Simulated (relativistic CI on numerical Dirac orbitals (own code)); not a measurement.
# Energy levels of Bk83+

Method of calculation: Dirac-Coulomb-Breit CI, separate exchange-only KLI orbitals for each configuration, a model potential for QED, unscaled Slater integrals (own radial code, finite nucleus).

Configurations in the expansion (outside the closed core [Ne]): 3s2 3p2, 3s2 3p 3d, 3s 3p3, 3s2 3d2, 3p4, 3s 3p2 3d, 3p2 3d2, 3s 3p 3d2, 3p3 3d, 3s2 3d 4s, 3s2 3d 4p, 3s2 3p 4s, 3s 3p 3d 4s, 3s2 3p 4p, 3p3 4s, 3s 3p 3d 4p, 3s2 3p 4d, 3p3 4p, 3s2 3p 4f, 3s 3p2 4s, 3p2 3d 4s, 3p2 3d 4p, 3s 3p2 4p, 3s 3p2 4d, 3s 3p2 4f, 3s2 4s2, 3s2 3p 5s, 3s2 4s 4p, 3s2 3p 5p, 3s2 3p 5d, 3s2 3p 5f, 3s2 4p2, 3s2 3p 5g, 3s 3p 4s2, 3s 3p 4s 4p, 3s 3p2 5s. Levels of other configurations are missing.

The lowest level is 3s2 3p2 3P_0, with 67 % of that term; Hund's rules for 3s2 3p2 give 3P with J = 0, in agreement.

| No. | Configuration | Term | J | E (Ry) | % | Landé g | jj configuration (%) |
| --- | --- | --- | --- | --- | --- | --- | --- |
| 1 | 3s2 3p2 | 3P | 0 | 0.000 | 67 |  | 3p1/2^2 (100) |
| 2 | 3s2 3p2 | 3P | 1 | 99.681 | 100 | 1.478 | 3p1/2 3p3/2 (100) |
| 3 | 3s2 3p2 | 1D | 2 | 100.565 | 66 | 1.142 | 3p1/2 3p3/2 (100) |
| 4 | 3s 3p3(2P°) | 3P° | 2 | 119.463 | 48 | 1.473 | 3s 3p3/2 (97) |
| 5 | 3s 3p3(2P°) | 1P° | 1 | 121.801 | 22 | 1.028 | 3s 3p3/2 (71) |
| 6 | 3s2 3p 3d | 3F° | 2 | 122.424 | 74 | 0.751 | 3p1/2 3d3/2 (98) |
| 7 | 3s2 3p 3d | 3D° | 1 | 127.926 | 36 | 0.908 | 3p1/2 3d3/2 (71) |
| 8 | 3s 3p2(1S)<2S> 3d | 3D | 1 | 142.754 | 48 | 0.460 | 3s 3p1/2^2 3d3/2 (100) |
| 9 | 3s 3p2(1S)<2S> 3d | 3D | 2 | 143.577 | 30 | 1.089 | 3s 3p1/2^2 3d3/2 (99) |
| 10 | 3s2 3p 3d | 3P° | 2 | 145.338 | 47 | 1.269 | 3p1/2 3d5/2 (99) |
| 11 | 3s2 3p 3d | 3F° | 3 | 145.595 | 47 | 1.088 | 3p1/2 3d5/2 (100) |
| 12 | 3s 3p2(1S)<2S> 3d | 3D | 3 | 165.209 | 39 | 1.318 | 3s 3p1/2^2 3d5/2 (100) |
| 13 | 3s 3p2(1S)<2S> 3d | 3D | 2 | 166.757 | 26 | 1.032 | 3s 3p1/2^2 3d5/2 (99) |
| 14 | 3s2 3p2 | 3P | 2 | 201.124 | 65 | 1.305 | 3p3/2^2 (99) |
| 15 | 3s2 3p2 | 1S | 0 | 203.245 | 67 |  | 3p3/2^2 (99) |
| 16 | 3s 3p3(2D°) | 3D° | 2 | 217.854 | 49 | 1.504 | 3s 3p1/2 3p3/2^2 (94) |
| 17 | 3s 3p3(2D°) | 3D° | 3 | 219.945 | 95 | 1.296 | 3s 3p1/2 3p3/2^2 (95) |
| 18 | 3s 3p3(2P°) | 3P° | 0 | 220.757 | 77 |  | 3s 3p1/2 3p3/2^2 (77) |
| 19 | 3s 3p3(2D°) | 1D° | 2 | 222.059 | 45 | 1.098 | 3s 3p1/2 3p3/2^2 (59) |
| 20 | 3s 3p3(2P°) | 3P° | 1 | 222.394 | 24 | 1.230 | 3s 3p1/2 3p3/2^2 (68) |
| 21 | 3s 3p3(2P°) | 3P° | 1 | 224.001 | 34 | 1.311 | 3s 3p1/2 3p3/2^2 (99) |
| 22 | 3s2 3p 3d | 3F° | 3 | 226.134 | 48 | 1.059 | 3p3/2 3d3/2 (95) |
| 23 | 3s2 3p 3d | 3P° | 0 | 227.330 | 77 |  | 3p3/2 3d3/2 (77) |
| 24 | 3s2 3p 3d | 3P° | 1 | 227.339 | 37 | 1.127 | 3p3/2 3d3/2 (68) |
| 25 | 3s 3p3(2D°) | 1D° | 2 | 227.543 | 31 | 1.045 | 3p3/2 3d3/2 (54) |
| 26 | 3s 3p2(3P)<4P> 3d | 5F | 2 | 239.437 | 35 | 1.084 | 3s 3p1/2 3p3/2 3d3/2 (88) |
| 27 | 3s 3p2(3P)<4P> 3d | 5D | 0 | 239.911 | 77 |  | 3s 3p1/2 3p3/2 3d3/2 (97) |
| 28 | 3s 3p2(3P)<4P> 3d | 5D | 1 | 240.141 | 48 | 1.088 | 3s 3p1/2 3p3/2 3d3/2 (100) |
| 29 | 3s 3p2(3P)<4P> 3d | 5F | 3 | 240.776 | 40 | 1.101 | 3s 3p1/2 3p3/2 3d3/2 (99) |
| 30 | 3p4 | 3P | 2 | 242.571 | 34 | 1.244 | 3p3/2^2 (51) |

Energies count from the lowest computed level; ° marks odd parity. Percentages are summed over parent terms; the parents shown are those of the largest component, closed shells are left out there, and <> holds an intermediate term. Filled j subshells are mostly left out of the jj labels.

The mean weight of the leading LS term, summed over parents, in these 30 levels is 51 %, and that of the leading jj configuration (from the same eigenvectors) 88 %, so jj coupling describes them better and the LS labels are nominal.

At this charge energies of transitions that change n are usually good to better than 1 %, and those within a shell (Δn = 0) to a few per cent.

LS names give the leading component of a level, which can be under half, so a name can repeat, a term be missing and a line seem to break the LS rules.

The run behind this took 4.4 s on one thread (processor not recorded).
